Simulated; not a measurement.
Reaction (ligand exchange at the Si–Se bond): `C[SiH](F)[SeH]` + `N[SiH](Cl)Cl` → `C[SiH](F)N[SiH](Cl)Cl` + H₂Se

Gas-phase electronic energies from the program, PBE0-D4/def2-TZVP geometries. CCSD(T)/CBS is the MP2 limit (def2-TZVPP, def2-QZVPP) plus CCSD(T) − MP2 in def2-TZVPP, frozen cores. DFT in def2-TZVPP. For Se outer-core shells are correlated without core-valence functions, which leaves a few kJ/mol of doubt a bond. Scalar relativity is left out up to krypton. One conformer a species, not always the lowest.

```json
{"level": "PBE0-D4", "ΔE (kcal/mol)": "-1.2"}
{"level": "SCS-MP2/def2-QZVPP", "ΔE (kcal/mol)": "-2.7"}
```

**Question.** What does CCSD(T)/CBS give? (Estimate.)

**Answer.** Computed: -2.4 kcal/mol. The listed levels differ from it by 1.2, -0.3 kcal/mol.

Largest T1 diagnostic among the species: 0.010.

From PBE to PBE0 (25 % exact exchange), in def2-TZVPP and without D4, ΔE moves by −0.8 kcal/mol. The D4 term adds −1.9 kcal/mol with B3LYP and −1.2 kcal/mol with PBE0; it sums over pairs of atoms, weighted by their polarisabilities, and B3LYP, whose exchange is more repulsive, gets the larger term.

B3LYP here is the variant with VWN-RPA as its local correlation; programs differ in this.

CCSD(T)/CBS has its own doubt, a few kJ/mol and more with outer-core shells, so smaller differences from it don't rank the levels.

Wall-clock times of runs on species here (3 to 13 atoms): PBE0-D4/def2-TZVPP single point (4 runs), 0.56 to 8 s each on 2 to 4 threads, plus one NVIDIA H100 GPU for one of the runs; PBE0-D4/def2-TZVP vibrational analysis (3 runs), 4.5 s to 1.9 min each on 2 to 4 threads. They ran on AMD EPYC 7R13 or Arm Neoverse V2. The hosts and some GPUs were shared with other jobs. The program was a development build.
